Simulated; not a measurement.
C12H24Cl3FeO3⁺, that is fac-FeCl3(THF)3 with one electron fewer. Total charge 1; quintet. Geometry PBE-D4/def2-SVP, that of the neutral sextet; atoms count from 1.

Cartesian coordinates in Å:
```
Fe 1.032 1.200 -0.444
Cl 0.467 3.289 0.240
O 1.160 -1.094 -0.600
C 1.288 -1.887 0.608
C 2.025 -3.153 0.182
C 2.971 -2.601 -0.892
C 2.074 -1.605 -1.617
H 0.274 -2.057 1.019
H 1.885 -1.308 1.344
H 2.549 -3.636 1.030
H 1.323 -3.895 -0.256
H 3.816 -2.060 -0.417
H 3.382 -3.375 -1.568
H 2.610 -0.745 -2.060
H 1.462 -2.091 -2.410
Cl 3.163 0.992 0.307
O -1.128 0.710 -1.069
C -1.395 -0.484 -1.848
C -2.660 -0.172 -2.640
C -2.468 1.321 -2.932
C -1.893 1.828 -1.614
H -1.482 -1.340 -1.150
H -0.533 -0.659 -2.526
H -2.746 -0.796 -3.552
H -3.568 -0.340 -2.022
H -1.720 1.461 -3.739
H -3.400 1.845 -3.218
H -1.212 2.693 -1.716
H -2.688 2.084 -0.879
Cl 1.322 1.475 -2.679
O 0.150 0.597 1.591
C -1.271 0.759 1.834
C -1.401 0.935 3.343
C -0.128 1.729 3.661
C 0.899 1.054 2.758
H -1.794 -0.126 1.422
H -1.618 1.667 1.296
H -2.334 1.461 3.624
H -1.391 -0.049 3.861
H -0.250 2.788 3.355
H 0.163 1.702 4.729
H 1.707 1.722 2.408
H 1.357 0.159 3.236
```

Single mean-field runs in def2-TZVP are fitted with def2-universal-jkfit. The charge 1 quintet is spin-contaminated (final ⟨S²⟩ up to 6.63, 6.00 for a pure state).

Q: Estimate the Mulliken populations of the heavy atoms from the PBE0/def2-TZVP orbitals of the program.

A: 
```json
{"atom": "Fe1", "charge (e)": "0.60", "spin (α − β)": "4.09", "d electrons": "6.11"}
{"atom": "Cl2", "charge (e)": "-0.17", "spin (α − β)": "-0.03", "d electrons": "–"}
{"atom": "O3", "charge (e)": "-0.25", "spin (α − β)": "-0.11", "d electrons": "–"}
{"atom": "C4", "charge (e)": "-0.11", "spin (α − β)": "0.00", "d electrons": "–"}
{"atom": "C5", "charge (e)": "-0.18", "spin (α − β)": "-0.01", "d electrons": "–"}
{"atom": "C6", "charge (e)": "-0.20", "spin (α − β)": "0.00", "d electrons": "–"}
{"atom": "C7", "charge (e)": "-0.11", "spin (α − β)": "0.00", "d electrons": "–"}
{"atom": "Cl16", "charge (e)": "-0.18", "spin (α − β)": "0.00", "d electrons": "–"}
{"atom": "O17", "charge (e)": "-0.28", "spin (α − β)": "-0.03", "d electrons": "–"}
{"atom": "C18", "charge (e)": "-0.10", "spin (α − β)": "0.01", "d electrons": "–"}
{"atom": "C19", "charge (e)": "-0.18", "spin (α − β)": "0.00", "d electrons": "–"}
{"atom": "C20", "charge (e)": "-0.20", "spin (α − β)": "0.00", "d electrons": "–"}
{"atom": "C21", "charge (e)": "-0.10", "spin (α − β)": "-0.01", "d electrons": "–"}
{"atom": "Cl30", "charge (e)": "-0.23", "spin (α − β)": "0.21", "d electrons": "–"}
{"atom": "O31", "charge (e)": "-0.28", "spin (α − β)": "-0.04", "d electrons": "–"}
{"atom": "C32", "charge (e)": "-0.10", "spin (α − β)": "0.00", "d electrons": "–"}
{"atom": "C33", "charge (e)": "-0.18", "spin (α − β)": "0.00", "d electrons": "–"}
{"atom": "C34", "charge (e)": "-0.20", "spin (α − β)": "0.00", "d electrons": "–"}
{"atom": "C35", "charge (e)": "-0.10", "spin (α − β)": "0.00", "d electrons": "–"}
```
Mulliken values depend strongly on the basis.

Q: Where does the spin sit?

A: Summed by element: Fe 4.09, Cl 0.17, O -0.18, C 0.00, H -0.09, of 4 unpaired in all. Largest on single atoms: Fe1 4.09, Cl30 0.21, O3 -0.11.

Q: And the Mayer bond orders between heavy atoms (over 0.3)?

A: Fe1–Cl2 0.97 (2.27 Å); Fe1–Cl16 0.98 (2.27 Å); Fe1–Cl30 1.08 (2.27 Å); O3–C4 0.86 (1.45 Å); O3–C7 0.83 (1.46 Å); C4–C5 1.02 (1.53 Å); C5–C6 0.98 (1.53 Å); C6–C7 1.02 (1.52 Å); O17–C18 0.86 (1.45 Å); O17–C21 0.83 (1.46 Å); C18–C19 1.03 (1.52 Å); C19–C20 0.99 (1.53 Å); C20–C21 1.03 (1.52 Å); O31–C32 0.86 (1.45 Å); O31–C35 0.83 (1.46 Å); C32–C33 1.03 (1.52 Å); C33–C34 0.99 (1.53 Å); C34–C35 1.03 (1.52 Å).
